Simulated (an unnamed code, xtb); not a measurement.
Relative energy of two structures of CH6BFSn

We compare X, a singlet given by its coordinates, with Y, `[BH3-][Sn+]([CH3])[F]`, a singlet. Both are isolated molecules in the gas phase, relaxed with BLYP-D3(BJ)/def2-SVP.

X (Å):

```xyz
10

C    -0.4807    0.9600   -1.7274
B    -1.4611   -0.2612   -1.5363
F    -0.3433   -0.9132    1.9332
Sn   -1.9265   -0.9483    0.7329
H    -0.9952    1.9409   -1.6726
H     0.3892    0.9715   -1.0420
H    -0.0728    0.8881   -2.7642
H    -0.9595   -1.3904   -1.2702
H    -2.5589   -0.3323   -2.0525
H    -2.4895   -2.6041    1.1239
```

Close contacts (Å): C1–B2 1.58, B2–Sn4 2.42, F3–Sn4 1.99, C1–H5 1.11, C1–H6 1.11, C1–H7 1.12, B2–H8 1.26, B2–H9 1.22, Sn4–H8 2.27, Sn4–H10 1.79.

Y (Å):

```xyz
10

C     1.0416   -2.1011   -1.6473
B     1.0102    1.9895   -2.7781
F     0.1414    0.1777    0.3175
Sn    1.0246    0.1024   -1.4589
H     1.0396    2.9390   -2.0234
H     1.9042    1.7952   -3.5804
H    -0.1166    1.6183   -3.1465
H     1.9117   -2.4782   -1.0724
H     1.1359   -2.4072   -2.7065
H     0.1113   -2.5004   -1.2000
```

Question: Estimate E(Y) − E(X) at the level CCSD(T)/def2-SVP + ΔMP2/def2-TZVPP.

Answer: Not settled: CCSD(T)/def2-SVP + ΔMP2/def2-TZVPP gives E(Y) − E(X) = −12.6 kJ/mol, but this leans on the basis-set step: CCSD(T) alone gives −1.6 kJ/mol.

Level by level:

```tsv
level	geometry	E(Y) − E(X) (kJ/mol)	departure from the last row (kJ/mol)	job, with rough time for the two
BLYP-D3(BJ)/def2-SVP	BLYP-D3(BJ)/def2-SVP	−0.8	+11.8	optimisation, 47 s
HF/def2-SVP	BLYP-D3(BJ)/def2-SVP	+4.1	+16.7	part of the CCSD(T) run
MP2/def2-SVP	BLYP-D3(BJ)/def2-SVP	−8.9	+3.6	part of the CCSD(T) run
CCSD(T)/def2-SVP	BLYP-D3(BJ)/def2-SVP	−1.6	+10.9	single point
CCSD(T)/def2-SVP + ΔMP2/def2-TZVPP	BLYP-D3(BJ)/def2-SVP	−12.6		single point, 16 s
```

HF/def2-SVP puts the two in the other order. BLYP-D3(BJ)/def2-SVP, CCSD(T)/def2-SVP find them nearly level. The largest departure from CCSD(T)/def2-SVP + ΔMP2/def2-TZVPP is that of HF/def2-SVP, 16.7 kJ/mol. Levels run at GFN2-xTB geometries aren't shown. The last row adds to CCSD(T) the change of the MP2 difference between the two basis sets, here −10.9 kJ/mol.

With harmonic frequencies from BLYP-D3(BJ)/def2-SVP (ideal gas, rigid rotor, one conformer each, 298.15 K, 1 atm): on the last row, ΔE + ΔZPE = −11.9 kJ/mol. A mode under 50 cm⁻¹ makes harmonic enthalpies and free energies unreliable, so none is given.

The correlated steps freeze 7 core orbitals; the filled d shell of Sn is correlated, in a basis made for valence electrons. Atoms past krypton carry core potentials in the def2 sets and no spin–orbit term is included. Codes used: unnamed code; the last row on 2 threads of Intel(R) Xeon(R) 6975P-C (Granite Rapids) on a shared host.
